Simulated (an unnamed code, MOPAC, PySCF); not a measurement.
The same groups moved round the core (benzothiophene ethynyl+boryl). Isolated molecules, 0 K electronic values unless said otherwise. One relaxed conformer stands for each flexible species; it need not be the lowest. Strings in code marks are SMILES.

Quantity: electronic energy of isomers of C10H7BS relative to `Bc1cc2c(C#C)cccc2s1`, in kcal/mol. The restricted reference of `Bc1c(C#C)ccc2ccsc12`, `Bc1c(C#C)sc2ccccc12`, `Bc1cc(C#C)c2ccsc2c1`, `Bc1cc(C#C)c2sccc2c1`, `Bc1cc(C#C)cc2ccsc12`, `Bc1cc2c(C#C)cccc2s1`, `Bc1cc2cccc(C#C)c2s1`, `Bc1cc2sccc2cc1C#C` and `Bc1ccc(C#C)c2ccsc12` is unstable towards unrestricted orbitals. Semi-empirical values (MOPAC) are differences of heats of formation.

Level 1: PBE-D3(BJ)/def2-TZVP // PBE0-D3(BJ)/def2-SVP (PySCF)
Level 2: PBE/6-31G* // PBE0-D3(BJ)/def2-SVP (PySCF)
Level 3: HF/cc-pVDZ // PBE0-D3(BJ)/def2-SVP (unnamed code)
Level 4: PM7 // PBE0-D3(BJ)/def2-SVP (MOPAC)

```csv
species,level 1,level 2,level 3,level 4
`Bc1c(C#C)sc2ccccc12`,2.33,1.99,3.78,-0.29
`Bc1cc2sccc2cc1C#C`,(withheld),6.05,(withheld),4.28
`Bc1cc(C#C)c2sccc2c1`,(withheld),5.05,3.47,3.88
`Bc1ccc(C#C)c2ccsc12`,4.30,(withheld),4.05,3.39
`Bc1cc2cccc(C#C)c2s1`,0.40,(withheld),0.46,(withheld)
`Bc1c(C#C)ccc2ccsc12`,6.53,6.44,6.58,3.10
`Bc1cc(C#C)c2ccsc2c1`,4.50,4.30,(withheld),4.12
`Bc1cc(C#C)cc2ccsc12`,5.63,(withheld),3.76,3.22
```

### Question
Complete the blanks.

### Answer

- `Bc1cc2sccc2cc1C#C`, level 1: 6.33
- `Bc1cc2sccc2cc1C#C`, level 3: 5.35
- `Bc1cc(C#C)c2sccc2c1`, level 1: 5.17
- `Bc1ccc(C#C)c2ccsc12`, level 2: 4.25
- `Bc1cc2cccc(C#C)c2s1`, level 2: 0.41
- `Bc1cc2cccc(C#C)c2s1`, level 4: 0.08
- `Bc1cc(C#C)c2ccsc2c1`, level 3: 3.01
- `Bc1cc(C#C)cc2ccsc12`, level 2: 5.51
